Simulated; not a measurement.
Ionisation ladder of americium, from Am to Am4+. Each ion is in the ground configuration listed by NIST, and IE = E(next ion) - E(this ion). Calculated with a radial shooting solver on a logarithmic mesh with Libxc functionals: scalar-relativistic Kohn-Sham, r2SCAN, spin-polarised, spherical densities, finite nucleus; open shells are filled with parallel spins first (spin-orbit coupling, left out, can overturn this in heavy ions); meta-GGA in the generalised Kohn-Sham scheme; Fermi nuclear charge, rms radius 5.9048 fm.

species	configuration	E (hartree)	IE, Delta-SCF (eV)	IE, NIST (eV)	kind	error (eV)
Am	[Rn] 5f7 7s2	-30369.9628	5.469	5.974	exp.	-0.504
Am+	[Rn] 5f7 7s1	-30369.7618	11.931	11.7	semi-emp.	+0.231
Am2+	[Rn] 5f7	-30369.3233	24.161	21.7	semi-emp.	+2.461
Am3+	[Rn] 5f6	-30368.4354	38.534	36.8	semi-emp.	+1.734
Am4+	[Rn] 5f5	-30367.0193	54.176	50	theory	+4.176

Reference values: NIST Atomic Spectra Database (exp. = measured, semi-emp. = semi-empirical, theory = theoretical value adopted there). The ionisation energy per charge of the ion left behind rises most, in proportion, at Am2+ ([Rn] 5f7), from 5.966 to 8.054 eV. Against the entries that are not theoretical the mean signed error is +2.4 % and the largest +11.3 %. Open shells are spherical and high-spin; term and fine-structure splittings are not resolved. Spin-orbit splitting is averaged out at the scalar-relativistic level.

Cost: 6 timed runs behind this needed 0.31 to 5.7 s of wall time each (median 0.33 s), on one thread (processor not recorded).
